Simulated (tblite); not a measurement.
Compound: C4H7FOSe.
Numbering: `[CH2:1]=[CH:2][C@@H:3]([F:4])[Se@@:5]([CH3:6])=[O:7]` (hydrogens: H8, H9 on C1; H10 on C2; H11 on C3; H12, H13, H14 on C6)

Computed with GFN2-xTB (tblite), gas phase: L-BFGS steps from a force-field or distance-geometry start until the largest atomic force falls under 0.01 eV/Å.

Step 59: E = -654.0218 eV
```
atom  x, y, z in Å  |  force x, y, z in eV/Å
C1      2.0817    0.6608    0.5611    0.025  -0.031   0.016
C2      1.1125   -0.1656    0.9251   -0.021   0.028   0.005
C3      0.5042   -1.1008   -0.0345    0.011   0.027   0.090
F4     -0.1463   -2.1505    0.5433    0.008  -0.016   0.060
Se5    -0.9611   -0.0409   -1.0517   -0.102  -0.011   0.039
C6     -2.1303    0.2010    0.5226    0.066   0.022   0.002
O7     -0.3113    1.4047   -1.2387    0.067  -0.023  -0.027
H8      2.5430    0.5843   -0.4087   -0.036   0.076  -0.022
H9      2.4555    1.4237    1.2198    0.037  -0.041   0.029
H10     0.6546   -0.1099    1.9051    0.000  -0.036  -0.075
H11     1.2075   -1.5014   -0.7756   -0.101   0.084  -0.017
H12    -1.6468    0.9342    1.1663    0.018  -0.008  -0.037
H13    -2.2843   -0.7413    1.0369   -0.006  -0.037  -0.038
H14    -3.0794    0.6012    0.1668    0.034  -0.034  -0.026
```

Step 60: E = -654.0245 eV
```
atom  x, y, z in Å  |  force x, y, z in eV/Å
C1      2.0796    0.6616    0.5660    0.042   0.022   0.001
C2      1.1137   -0.1682    0.9286   -0.037   0.038  -0.017
C3      0.5012   -1.0972   -0.0345    0.037  -0.024   0.115
F4     -0.1420   -2.1523    0.5429   -0.004  -0.016   0.060
Se5    -0.9660   -0.0540   -1.0537   -0.119   0.045   0.037
C6     -2.1280    0.2057    0.5246    0.115  -0.043  -0.052
O7     -0.3212    1.3909   -1.2675    0.062  -0.049  -0.013
H8      2.5358    0.6017   -0.4081   -0.057   0.055   0.000
H9      2.4515    1.4217    1.2293    0.051  -0.046   0.036
H10     0.6637   -0.1242    1.9121   -0.009  -0.026  -0.055
H11     1.2064   -1.4942   -0.7741   -0.077   0.067  -0.056
H12    -1.6337    0.9263    1.1703    0.053   0.040   0.003
H13    -2.2927   -0.7382    1.0309   -0.020  -0.057  -0.009
H14    -3.0689    0.6199    0.1712   -0.035  -0.006  -0.048
```

Step 61: E = -654.0272 eV
```
atom  x, y, z in Å  |  force x, y, z in eV/Å
C1      2.0733    0.6652    0.5723    0.024   0.052  -0.013
C2      1.1120   -0.1709    0.9329   -0.031   0.049  -0.030
C3      0.4982   -1.0951   -0.0324    0.038  -0.069   0.084
F4     -0.1385   -2.1559    0.5427   -0.006  -0.015   0.064
Se5    -0.9741   -0.0712   -1.0589   -0.121   0.041   0.039
C6     -2.1201    0.2104    0.5251    0.102  -0.010  -0.063
O7     -0.3347    1.3703   -1.3044    0.079  -0.020  -0.012
H8      2.5215    0.6276   -0.4071   -0.075   0.028   0.020
H9      2.4418    1.4192    1.2431    0.078  -0.027   0.052
H10     0.6732   -0.1432    1.9213   -0.018  -0.013  -0.035
H11     1.2056   -1.4860   -0.7718   -0.059   0.045  -0.083
H12    -1.6037    0.9143    1.1732    0.034   0.022  -0.006
H13    -2.3012   -0.7351    1.0211   -0.036  -0.063   0.022
H14    -3.0540    0.6500    0.1808   -0.009  -0.020  -0.038
```

Step 62: E = -654.0301 eV
```
atom  x, y, z in Å  |  force x, y, z in eV/Å
C1      2.0759    0.6666    0.5770   -0.025   0.060   0.008
C2      1.1135   -0.1699    0.9352   -0.005   0.050  -0.029
C3      0.4949   -1.0908   -0.0281    0.011  -0.072   0.018
F4     -0.1359   -2.1549    0.5473    0.001  -0.018   0.068
Se5    -0.9840   -0.0813   -1.0599   -0.049   0.044   0.004
C6     -2.1176    0.2134    0.5244    0.069  -0.067  -0.066
O7     -0.3433    1.3558   -1.3307    0.060  -0.025   0.001
H8      2.5137    0.6446   -0.4071   -0.068   0.016   0.018
H9      2.4469    1.4123    1.2558    0.089  -0.024   0.043
H10     0.6847   -0.1573    1.9272   -0.025   0.013   0.000
H11     1.1989   -1.4743   -0.7729   -0.029   0.005  -0.101
H12    -1.5938    0.9081    1.1732    0.058   0.056   0.035
H13    -2.3078   -0.7341    1.0138   -0.033  -0.048   0.040
H14    -3.0467    0.6613    0.1826   -0.053   0.009  -0.041
```

Question: Estimate the geometry and energy of step 63. (The exact step hangs on the optimiser's Hessian estimate; all steps are aligned on step 62, rigid shifts and turns removed.)

Answer: E = -654.0323 eV, largest force 0.092 eV/Å
```
atom  x, y, z in Å  |  force x, y, z in eV/Å
C1      2.0739    0.6713    0.5815   -0.071   0.043   0.030
C2      1.1122   -0.1683    0.9362    0.014   0.024  -0.021
C3      0.4927   -1.0909   -0.0252   -0.004  -0.034  -0.038
F4     -0.1333   -2.1574    0.5513    0.030  -0.004   0.059
Se5    -0.9923   -0.0911   -1.0618    0.008   0.021  -0.015
C6     -2.1127    0.2161    0.5239    0.005  -0.044  -0.011
O7     -0.3475    1.3403   -1.3517    0.052  -0.008   0.003
H8      2.5028    0.6603   -0.4064   -0.056   0.018   0.017
H9      2.4484    1.4099    1.2674    0.078  -0.037   0.018
H10     0.6911   -0.1703    1.9313   -0.025   0.033   0.017
H11     1.1947   -1.4658   -0.7761   -0.025  -0.028  -0.084
H12    -1.5759    0.9035    1.1738    0.008   0.000   0.002
H13    -2.3148   -0.7342    1.0073   -0.014   0.018   0.037
H14    -3.0398    0.6762    0.1864    0.000  -0.004  -0.014
```

The energy changes by -0.0022 eV. The first-order estimate −F·Δx gives -0.0033 eV and the mean of the old and new forces, exact on a quadratic surface, -0.0022 eV. The step makes an angle of 77° with the force vector and moves no atom by more than 0.026 Å.

What follows is the cost of the whole relaxation. Hardware: an Arm Neoverse N1 with one thread, no GPU, shared host with 64 logical CPUs at a one-minute load of 61. Cost: 0.94 s wall.
